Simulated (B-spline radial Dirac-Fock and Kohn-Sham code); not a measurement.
Photoelectron lines of Am⁶⁺ at Cr Kα (5414.7 eV)

System: americium as Am⁶⁺ in the configuration [Rn] 5f3.

These are calculated numbers from a radial finite-basis atomic code; the model is a relativistic central-field model (Hartree-Slater potential of the initial state, Latter tail, multipole expansion of the photon field, Dirac-Fock thresholds). The asymmetry parameter β is from the dipole term alone. Kinetic energies are from the vacuum level. Open shells are spread statistically over j, without multiplet splitting.

```csv
subshell,electrons,binding (eV),kinetic (eV),σ (kb),β
M3 (3p3/2),4,4803.2,611.5,52.8,1.00
M4 (3d3/2),4,4193.3,1221.4,78.5,0.90
M5 (3d5/2),6,3988.7,1426.0,105,1.08
N1 (4s),2,1721.7,3693.0,4.87,1.74
N2 (4p1/2),2,1543.2,3871.5,6.33,1.66
N3 (4p3/2),4,1265.0,4149.7,14.6,1.65
N4 (4d3/2),4,981.6,4433.1,14.4,1.39
N5 (4d5/2),6,931.0,4483.7,19.3,1.36
N6 (4f5/2),6,556.1,4858.6,5.76,1.03
N7 (4f7/2),8,543.0,4871.7,7.05,0.99
O1 (5s),2,464.8,4949.9,1.41,1.76
O2 (5p1/2),2,391.3,5023.4,1.69,1.72
O3 (5p3/2),4,323.1,5091.6,3.65,1.71
O4 (5d3/2),4,211.4,5203.3,2.93,1.45
O5 (5d5/2),6,200.9,5213.8,3.87,1.38
O6 (5f5/2),1.29,85.78,5328.9,0.166,1.03
O7 (5f7/2),1.71,84.33,5330.4,0.201,0.99
P1 (6s),2,134.3,5280.4,0.339,1.76
P2 (6p1/2),2,108.1,5306.6,0.368,1.73
P3 (6p3/2),4,93.42,5321.3,0.777,1.72
```

Branching ratios of the spin-orbit partners (statistical value in brackets): 3d 1.34 (1.50), 4p 2.30 (2.00), 4d 1.34 (1.50), 4f 1.22 (1.33), 5p 2.16 (2.00), 5d 1.32 (1.50), 5f 1.22 (1.33), 6p 2.11 (2.00).
